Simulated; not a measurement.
Species: the berkelium ion Bk2+. Configuration: [Hg] 5f9.25 6p5.75 (fractional occupations, a model configuration). Calculated with a radial shooting solver on a logarithmic mesh with Libxc functionals: Dirac Kohn-Sham, AM05, spin-unpolarised, spherical densities, point nucleus; open shells are shared between the two j in proportion to 2j + 1.

X-ray form factor f0, the Fourier transform of the density (f0(0) = 95):

sin(theta)/lambda (1/angstrom)  f0 (electrons)
0.05                                    94.009
0.1                                     91.243
0.15                                    87.220
0.2                                     82.548
0.25                                    77.737
0.3                                     73.121
0.4                                     65.008
0.5                                     58.404
0.6                                     52.950
0.8                                     44.362
1                                       37.892
1.25                                    31.655
1.5                                     26.639
2                                       19.330

Run time: the calculation behind this took 0.18 s on one thread (processor not recorded).
